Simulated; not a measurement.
At IV, configuration [Hg] 6p2 (the NIST ground configuration). All-electron calculation, scalar-relativistic Kohn-Sham, SCAN, spin-unpolarised, spherical densities, finite nucleus; meta-GGA in the generalised Kohn-Sham scheme; Fermi nuclear charge, rms radius 5.5391 fm. Program: a radial shooting solver on a logarithmic mesh with Libxc functionals.

Radial electron density D(r) = 4 pi r^2 rho(r):

r (bohr),D(r) (e/bohr)
0.000927,13.26
0.001079,16.40
0.001246,19.99
0.001451,24.50
0.001676,29.56
0.001951,35.79
0.002271,42.99
0.002623,50.71
0.003053,59.76
0.003555,69.58
0.004105,79.33
0.004779,89.69
0.005564,99.55
0.006425,107.8
0.00748,114.6
0.008639,118.7
0.01006,120.0
0.01171,118.3
0.01352,114.6
0.01574,109.8
0.01832,106.4
0.02116,106.8
0.02464,112.6
0.02868,124.4
0.03312,139.2
0.03856,154.0
0.04453,162.3
0.05184,161.1
0.06036,150.1
0.0697,136.6
0.08115,128.1
0.09447,131.7
0.1091,143.7
0.127,153.8
0.1467,149.2
0.1708,127.6
0.1988,101.7
0.2296,89.33
0.2673,93.89
0.3111,104.4
0.3593,103.8
0.4183,86.34
0.487,61.35
0.5624,42.92
0.6547,33.33
0.7562,29.92
0.8803,26.69
1.025,21.29
1.184,15.34
1.378,10.18
1.604,6.722
1.852,4.563
2.157,2.944
2.511,1.738
2.899,0.9183
3.375,0.3825
3.898,0.1320
4.538,0.03245
5.283,0.005751
6.101,0.0007893

D(r) has 4 maxima, at r = 0.00998, 0.0471, 0.131, 0.334 bohr, and minima at 0.0195, 0.0838, 0.237 bohr, inside which lie 1.86, 10.93, 30.11 electrons.

The run behind this took 0.18 s (wall time) on one thread (processor not recorded).
